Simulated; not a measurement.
Exchange energies: the exact (Fock) value of the Kohn-Sham orbitals and density-functional approximations, in hartree. Species: K18+ 1s1; Cs4+ [Kr] 4d10 5s2 5p3; Mc [Rn] 5f14 6d10 7s2 7p3; Mc [Rn] 5f14 6d10 7s2 7p3. Method: non-relativistic Kohn-Sham, r2SCAN, spin-polarised, spherical densities, point nucleus; meta-GGA in the generalised Kohn-Sham scheme; computed with a radial shooting solver on a logarithmic mesh with Libxc functionals. Every spin shell is full or empty, so the densities are truly spherical. Functionals are evaluated on that one density, not self-consistently.

functional      K18+      Cs4+        Mc        Mc
exact       -5.93555  -182.930  -620.501  -620.501
LDA          -5.0913   -174.30   -600.23   -600.23
PBEsol       -5.5598   -178.87   -610.61   -610.61
OPTX         -5.8998   -185.33   -634.50   -634.50
WC           -5.6960   -181.37   -616.93   -616.93
APBE         -5.9026   -183.43   -621.31   -621.31
revTPSS      -5.9357   -181.20   -614.86   -614.86
SCAN         -5.9358   -183.18   -620.02   -620.02
Tao-Mo       -5.9360   -181.40   -615.19   -615.19
MVS          -5.9359   -183.05   -620.48   -620.48

Cost: 4 timed runs behind this took 0.08 to 0.51 s of wall time each, on one thread (processor not recorded).
